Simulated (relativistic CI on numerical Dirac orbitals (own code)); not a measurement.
# Electric-dipole transitions in Og83+

Computed by Dirac-Coulomb-Breit CI, orbitals from a KLI potential per configuration, model QED (radiative potential, 1s self-energy scaled to tabulated hydrogen-like ionisation energies up to Z = 110 and extrapolated), unscaled Slater integrals (own radial code, finite nucleus).

Configurations in the expansion (outside the closed core [Ar] 3d10): 4s2 4p5, 4s2 4p4 4d, 4s 4p6, 4s2 4p4 4f, 4s 4p5 4d, 4s 4p5 4f, 4s2 4p3 4d 4f, 4s 4p4 4d2, 4p6 4d, 4s2 4p4 5s, 4p6 4f, 4s 4p4 4f2, 4s2 4p3 4f 5s, 4s2 4p4 5p, 4p5 4d 4f, 4s 4p4 4d 5s, 4s2 4p4 5d, 4p6 5s, 4s 4p5 5s, 4s2 4p4 5f, 4s2 4p4 5g, 4s 4p5 5p, 4s2 4p4 6s, 4p5 4f 5s, 4s 4p5 5d, 4s2 4p4 6p, 4s 4p4 5s2, 4s2 4p3 4d2, 4s2 4p2 4d3, 4s2 4p2 4d2 4f, 4s 4p3 4d3, 4s 4p3 4d2 4f, 4s2 4p2 4d2 5s, 4p5 4d2, 4p4 4d3, 4p4 4d2 4f, 4p4 4d2 5s, 4s2 4p3 5s2, 4s2 4p2 4d 5s2, 4s2 4p2 4f 5s2, 4s 4p3 4d 5s2, 4s 4p3 4f 5s2, 4p5 4d 5s, 4p4 4d 4f 5s, 4p4 4d 5s2. Double excitations out of closed p, d and f shells are left out; levels of such configurations are missing from the list, as are those of other unlisted configurations, and high levels can miss mixing partners. These lack a partner that the ground configuration has and come out too high: 4s2 4p4 5p, 4s2 4p4 5d, 4s 4p5 5s, 4s2 4p4 5f, 4s2 4p4 5g.

```tsv
λ vac (nm)	Lower	Upper	A (s⁻¹)	E lower (eV)	E upper (eV)
0.57530	4s2 4p5 2P°_3/2 [1]	4s2 4p4 5s 2P_3/2 [284]	1.15e+14	0.00	2155.11
0.73992	4s2 4p4 4d 2D_5/2 [12]	4s2 4p3 4d2 2F°_7/2 [341]	5.36e+13	580.05	2255.70
0.74117	4s2 4p3 4d2 2G°_7/2 [16]	4s2 4p2 4d3 2F_5/2 [358]	1.17e+14	657.81	2330.62
0.74404	4s2 4p4 4d 2D_3/2 [2]	4s2 4p3 4d2 4P°_1/2 [234]	1.21e+14	318.37	1984.72
0.74470	4s2 4p4 4d 4D_5/2 [3]	4s2 4p3 4d2 4D°_3/2 [236]	1.01e+14	325.73	1990.62
0.74525	4s2 4p4 4d 2D_3/2 [6]	4s2 4p3 4d2 2D°_3/2 [239]	1.40e+14	344.67	2008.32
0.74531	4s2 4p4 4d 2F_7/2 [5]	4s2 4p3 4d2 2D°_5/2 [237]	1.06e+14	327.22	1990.74
0.74626	4s2 4p4 4d 4F_9/2 [8]	4s2 4p3 4d2 4D°_7/2 [316]	1.10e+14	536.62	2198.02
0.74655	4s2 4p4 4d 2F_7/2 [5]	4s2 4p3 4d2 2F°_7/2 [235]	1.12e+14	327.22	1987.99
0.74763	4s2 4p4 4d 4D_5/2 [3]	4s2 4p3 4d2 2D°_5/2 [233]	5.00e+13	325.73	1984.08
0.74772	4s2 4p4 4d 2F_7/2 [7]	4s2 4p3 4d2 4P°_5/2 [310]	1.07e+14	535.07	2193.22
0.74870	4s2 4p4 4d 4F_9/2 [8]	4s2 4p3 4d2 2G°_9/2 [308]	4.34e+13	536.62	2192.61
0.74970	4s2 4p4 4d 2D_5/2 [10]	4s2 4p3 4d2 2F°_7/2 [328]	8.38e+13	562.23	2216.02
0.74982	4s2 4p5 2P°_3/2 [1]	4s2 4p4 4d 2P_1/2 [163]	1.29e+14	0.00	1653.53
0.75027	4s2 4p4 4d 2D_5/2 [10]	4s2 4p3 4d2 2F°_5/2 [327]	1.05e+14	562.23	2214.75
0.75056	4s2 4p4 4d 4F_9/2 [8]	4s2 4p3 4d2 4G°_11/2 [307]	7.72e+13	536.62	2188.52
0.75056	4s2 4p5 2P°_3/2 [1]	4s2 4p4 4d 2D_3/2 [162]	7.90e+13	0.00	1651.88
0.75103	4s2 4p4 4d 2F_7/2 [7]	4s2 4p3 4d2 4F°_7/2 [306]	5.72e+13	535.07	2185.92
0.75106	4s2 4p4 4d 2F_7/2 [7]	4s2 4p3 4d2 2G°_9/2 [305]	5.58e+13	535.07	2185.86
0.75175	4s2 4p5 2P°_3/2 [1]	4s2 4p4 4d 2D_5/2 [159]	7.97e+13	0.00	1649.28
0.75271	4s2 4p4 4d 4F_9/2 [8]	4s2 4p3 4d2 2H°_9/2 [303]	3.05e+13	536.62	2183.78
0.75620	4s2 4p3 4d2 2G°_7/2 [16]	4s2 4p2 4d3 2G_7/2 [356]	7.66e+13	657.81	2297.37
0.79790	4s2 4p4 4d 2F_7/2 [5]	4s 4p5 4d 2F°_5/2 [210]	3.78e+13	327.22	1881.10
0.79992	4s2 4p3 4d2 2G°_7/2 [16]	4s 4p4 4d2 2G_7/2 [323]	5.72e+13	657.81	2207.77
2.0315	4s2 4p4 4d 2F_7/2 [5]	4s2 4p4 4f 2G°_9/2 [37]	8.63e+12	327.22	937.54
2.0319	4s2 4p3 4d2 2G°_7/2 [16]	4s2 4p3 4d 4f 2H_9/2 [73]	7.92e+12	657.81	1267.99
2.0600	4s2 4p4 4d 4D_5/2 [3]	4s2 4p4 4f 4F°_7/2 [36]	5.90e+12	325.73	927.59
2.1375	4s2 4p5 2P°_3/2 [1]	4s2 4p4 4d 2D_5/2 [12]	6.72e+12	0.00	580.05
2.1771	4s2 4p4 4f 2G°_9/2 [37]	4s2 4p3 4d 4f 2H_11/2 [119]	9.53e+12	937.54	1507.04
2.2018	4s2 4p4 4d 2D_5/2 [12]	4s2 4p3 4d2 2F°_7/2 [53]	7.87e+12	580.05	1143.14
```

Terms are leading LS components. Brackets give the number of a level in order of energy, since labels repeat. The list gives strong lines, with weight on those to low levels, without lines whose two gauges differ by over a factor of 2.5, among the lowest 400 of 9425 levels, so that lines to higher ones, which can be the strongest, are missing. Levels whose partners in the same complex of configurations lie outside the list can be far off, and so can their lines. Rates are taken at the computed energies, electric ones in the length gauge.

At this charge energies of transitions that change n are usually good to better than 1 %, and those within a shell (Δn = 0) to a few per cent.

(1) From the table, what is the radiative lifetime of 4s2 4p4 5s 2P_3/2?

Results:

(1) The listed rates from this level add up to about 1.15e+14 s⁻¹, 100 % of its decay; with all channels τ = 8.66e-15 s.

LS names give the leading component of a level, which can be under half, so a name can repeat, a term be missing and a line seem to break the LS rules.

Time and hardware: the run behind this took 18 s (wall time) on one thread of AMD EPYC 7R43 (Zen 3). The host was shared with other jobs, which can slow a run.
